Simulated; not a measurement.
Results of a calculation; reference values are marked as such.
No, configuration [Rn] 5f14 7s2 (the NIST ground configuration). Code: a radial shooting solver on a logarithmic mesh with Libxc functionals. Model: Dirac Kohn-Sham, LDA (Slater exchange, Perdew-Wang correlation), spin-unpolarised, spherical densities, finite nucleus; Fermi nuclear charge, rms radius 5.9 fm (estimated from 0.836 A^(1/3) + 0.57 fm).

Unscreened Slater integrals over Kohn-Sham orbitals (eV). Large and small components are both included.

| integral | value |
|---|---|
| F0(7s1/2,7s1/2) | 6.6193 |
| F0(7s1/2,5f7/2) | 8.4967 |
| G3(7s1/2,5f7/2) | 0.41743 |
| F0(7s1/2,5f5/2) | 8.5231 |
| G3(7s1/2,5f5/2) | 0.37329 |
| F0(7s1/2,6p3/2) | 8.2165 |
| G1(7s1/2,6p3/2) | 1.0418 |
| F0(5f7/2,5f7/2) | 23.074 |
| F2(5f7/2,5f7/2) | 11.207 |
| F4(5f7/2,5f7/2) | 7.2650 |
| F6(5f7/2,5f7/2) | 5.3195 |
| F0(5f7/2,5f5/2) | 23.550 |
| F2(5f7/2,5f5/2) | 11.469 |
| F4(5f7/2,5f5/2) | 7.4454 |
| G2(5f7/2,5f5/2) | 11.447 |
| G4(5f7/2,5f5/2) | 7.4338 |
| G6(5f7/2,5f5/2) | 5.4476 |
| F0(5f7/2,6p3/2) | 17.114 |
| F2(5f7/2,6p3/2) | 7.0376 |
| G2(5f7/2,6p3/2) | 4.3645 |
| G4(5f7/2,6p3/2) | 3.2076 |
| F0(5f5/2,5f5/2) | 24.051 |
| F2(5f5/2,5f5/2) | 11.759 |
| F4(5f5/2,5f5/2) | 7.6476 |
| F0(5f5/2,6p3/2) | 17.302 |
| F2(5f5/2,6p3/2) | 6.9557 |
| G2(5f5/2,6p3/2) | 4.1149 |
| G4(5f5/2,6p3/2) | 3.0560 |
| F0(6p3/2,6p3/2) | 14.819 |
| F2(6p3/2,6p3/2) | 8.0172 |

Run time: the calculation behind this took 0.2 s of wall time on one thread (processor not recorded).
